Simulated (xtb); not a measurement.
MoO₃, triplet, geometry from GFN2-xTB (such geometries of metal compounds can be far from the true shape) (the multiplicity is a formal guess: the ground state of MoO₃ is a closed-shell singlet, so the energies below start from an excited state).

The xtb input:
```
$ xtb mol.xyz --gfn 2 --uhf 2 --vipea --json

# file mol.xyz
4

Mo    -0.00000000    -0.00000000    -0.00000000
O     -1.13275813    -1.19874541    -0.10089366
O     -0.10242080     1.31893326    -0.99006873
O      1.23517894    -0.12018786     1.09096239
```

### Question
What is the computed vertical ionisation energy (with the method's empirical shift) (GFN2-xTB (xtb 6.7.1))?

### Answer
12.21 eV

### Question
What is the computed vertical electron affinity (with the method's empirical shift) (GFN2-xTB)?

### Answer
4.79 eV
